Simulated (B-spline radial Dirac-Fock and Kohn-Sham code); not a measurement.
Method: Dirac-Fock (average of configuration) total-energy differences with a finite nucleus, the Breit interaction including its frequency dependence, and self-energy and vacuum-polarisation corrections. Computed with an atomic code on a B-spline grid. No correlation.

Question: An atom or ion in its tabulated ground configuration has these computed binding energies (the last is its least bound level). Which is it?

```csv
level,binding energy (eV)
1s,9677.2
2p1/2,1062.4
2p3/2,1039.0
3p1/2,110.6
3p3/2,107.6
3d3/2,25.36
4s,16.83
```

Answer: Zn⁺: Z = 30 with 29 electrons, [Ar] 3d10 4s1. The hydrogen-like estimate √(E/Ry) = 26.7 for the K level lies 3.3 below Z; the outermost level, at 16.83 eV, fixes the charge.

Question: Identify the element and charge state from the binding energies below (tabulated ground configuration; the least bound level is included).

| level | binding energy (eV) |
| --- | --- |
| 1s | 103929.9 |
| 2p3/2 | 15465.5 |
| 3d5/2 | 3128.7 |
| 4s | 1236.3 |
| 4p1/2 | 1085.2 |
| 5s | 278.2 |
| 6p3/2 | 31.22 |

Answer: Ra²⁺: Z = 88 with 86 electrons, [Xe] 4f14 5d10 6s2 6p6. The hydrogen-like estimate √(E/Ry) = 87.4 for the K level lies 0.6 below Z (screening lowers it, relativity raises it); the outermost level, at 31.22 eV, fixes the charge.

Question: An atom or ion in its tabulated ground configuration has these computed binding energies (the last is its least bound level). Which is it?

```tsv
level	binding energy (eV)
1s	79524.2
2s	18289.0
2p1/2	17767.0
2p3/2	16202.9
3s	7467.6
```

Answer: Os⁶⁴⁺: Z = 76 with 12 electrons, [Ne] 3s2. The hydrogen-like estimate √(E/Ry) = 76.5 for the K level lies 0.5 above Z (screening lowers it, relativity raises it); the outermost level, at 7467.6 eV, fixes the charge.
